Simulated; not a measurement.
Question: Coherent X-ray form factor from a spherical all-electron density. Method: Dirac Kohn-Sham, PBEsol, spin-unpolarised, spherical densities, finite nucleus; Fermi nuclear charge, rms radius of each element as measured or else 0.836 A^(1/3) + 0.57 fm; computed with a radial shooting solver on a logarithmic mesh with Libxc functionals.

| sin(theta)/lambda (1/angstrom) | f0 (electrons) |
|---|---|
| 0.05 | 83.982 |
| 0.1 | 81.209 |
| 0.15 | 77.351 |
| 0.2 | 73.104 |
| 0.25 | 68.939 |
| 0.3 | 65.064 |
| 0.4 | 58.244 |
| 0.5 | 52.384 |
| 0.6 | 47.285 |
| 0.8 | 39.086 |
| 1 | 32.887 |
| 1.25 | 26.819 |
| 1.5 | 22.136 |
| 2 | 16.397 |

The species is in the configuration that NIST lists as its ground one. Which atom or ion scatters so?

Answer: The francium ion Fr2+, [Hg] 6p5. Extrapolating in s^2 from the first two rows gives f0(0) = 84.9, near the electron count 85; among species with that count, the fall with angle is slower the higher Z, and the table is that of Z = 87; from so few rows the species is fixed only to a neighbour or two.

The run behind this took 0.19 s (wall time) on one thread (processor not recorded).
